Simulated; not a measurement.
Trend from Hf4+ to Rn4+: ionisation energy by Delta-SCF between NIST ground configurations, and size. All-electron calculation, scalar-relativistic Kohn-Sham, r2SCAN, spin-polarised, spherical densities, finite nucleus; open shells are filled with parallel spins first (spin-orbit coupling, left out, can overturn this in heavy ions); meta-GGA in the generalised Kohn-Sham scheme; Fermi nuclear charge, rms radius of each element as measured or else 0.836 A^(1/3) + 0.57 fm. Program: a radial shooting solver on a logarithmic mesh with Libxc functionals.

| species | configuration | IE (eV) | NIST (eV) | kind | -e(HOMO) (eV) | r at 0.001 e/bohr^3 (bohr) |
|---|---|---|---|---|---|---|
| Hf4+ | [Xe] 4f14 | 69.595 | 68.37 | semi-emp. | 58.042 (4f) | 2.86 |
| Ta4+ | [Xe] 4f14 5d1 | 47.363 | 48.27 | semi-emp. | 41.346 (5d) | 3.04 |
| W4+ | [Xe] 4f14 5d2 | 50.639 | 51.6 | semi-emp. | 44.295 (5d) | 3.12 |
| Re4+ | [Xe] 4f14 5d3 | 53.725 | 52 | theory | 47.126 (5d) | 3.15 |
| Os4+ | [Xe] 4f14 5d4 | 56.717 | 55 | theory | 49.886 (5d) | 3.14 |
| Ir4+ | [Xe] 4f14 5d5 | 59.655 | 57 | theory | 52.601 (5d) | 3.12 |
| Pt4+ | [Xe] 4f14 5d6 | 57.100 | 56 | theory | 50.388 (5d) | 3.11 |
| Au4+ | [Xe] 4f14 5d7 | 60.608 | 60 | theory | 53.504 (5d) | 3.08 |
| Hg4+ | [Xe] 4f14 5d8 | 63.837 | 61.2 | exp. | 56.459 (5d) | 3.05 |
| Tl4+ | [Xe] 4f14 5d9 | 66.947 | 62.6 | exp. | 59.327 (5d) | 3.02 |
| Pb4+ | [Xe] 4f14 5d10 | 69.992 | 68.8 | semi-emp. | 62.148 (5d) | 2.98 |
| Bi4+ | [Xe] 4f14 5d10 6s1 | 56.453 | 54.86 | exp. | 51.623 (6s) | 3.18 |
| Po4+ | [Hg] | 58.952 | 57 | theory | 53.966 (6s) | 3.27 |
| At4+ | [Hg] 6p1 | 47.097 | 50.390 | semi-emp. | 42.608 (6p) | 3.47 |
| Rn4+ | [Hg] 6p2 | 50.888 | 53 | theory | 45.964 (6p) | 3.54 |

Reference values: NIST Atomic Spectra Database (exp. = measured, semi-emp. = semi-empirical, theory = theoretical value adopted there). Open shells are spherical and high-spin; term and fine-structure splittings are not resolved. Spin-orbit splitting is averaged out at the scalar-relativistic level.

Time and hardware: 30 timed runs behind this took 0.21 to 0.29 s of wall time each (median 0.25 s), on one thread (processor not recorded).
